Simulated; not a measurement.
CH₉N₃Sn (`[CH3][Sn]([NH2])([NH2])[NH2]`). Charge 0, multiplicity 1. Sn takes the def2 core potential. Geometry: relaxed with PBE0-D4/def2-TZVP. It is one conformer, not always the lowest.

```xyz
14

C    -1.716    0.407   -0.924
Sn    0.132    0.004    0.060
N     1.535    1.443    0.239
N    -0.278   -0.373    2.011
N     1.133   -1.368   -1.050
H    -2.331   -0.494   -0.954
H    -2.257    1.186   -0.386
H    -1.525    0.737   -1.945
H     1.248    2.241    0.790
H     1.906    1.778   -0.641
H     0.535   -0.631    2.555
H    -0.995   -1.068    2.172
H     0.605   -2.197   -1.289
H     2.008   -1.665   -0.637
```

Task: What is the dipole moment at r2SCAN/def2-TZVPP? (Estimate.)

Result: The calculation gave: 1.29 D, with components (-1.02, -0.76, -0.22) D in this frame, pointing from negative to positive charge.

Task: And with PBE, B3LYP, ωB97M-V? (Best estimate.)

Result: The calculation gave: PBE 1.23 D, B3LYP 1.33 D, ωB97M-V 1.36 D.

Task: Give the Mulliken charges with r2SCAN, B3LYP, ωB97M-V in def2-TZVPP. (Estimate.)

Result: the program gave:
| atom | r2SCAN | B3LYP | ωB97M-V |
| --- | --- | --- | --- |
| C1 | -0.50 | -0.60 | -0.63 |
| Sn2 | 1.12 | 1.18 | 1.10 |
| N3 | -0.61 | -0.58 | -0.52 |
| N4 | -0.60 | -0.57 | -0.52 |
| N5 | -0.60 | -0.57 | -0.52 |
| H6 | 0.09 | 0.11 | 0.13 |
| H7 | 0.11 | 0.13 | 0.15 |
| H8 | 0.10 | 0.13 | 0.15 |
| H9 | 0.15 | 0.13 | 0.11 |
| H10 | 0.15 | 0.13 | 0.11 |
| H11 | 0.15 | 0.13 | 0.12 |
| H12 | 0.14 | 0.12 | 0.10 |
| H13 | 0.14 | 0.12 | 0.10 |
| H14 | 0.15 | 0.13 | 0.12 |

B3LYP here is the variant with VWN-RPA as its local correlation; programs differ in this.

Wall-clock times of runs on this molecule (14 atoms): PBE0-D4/def2-TZVPP single point, 3.3 s; B97M-V/def2-TZVPP single point, 7 s; wB97M-V/def2-TZVPP single point, 12 s; PBE0-D4/def2-TZVP relaxation, 75 s; PBE0-D4/def2-TZVP vibrational analysis, 5.1 min. They ran on 4 threads of Intel Xeon Platinum 8488C. The hosts were shared with other jobs. The program was a development build.
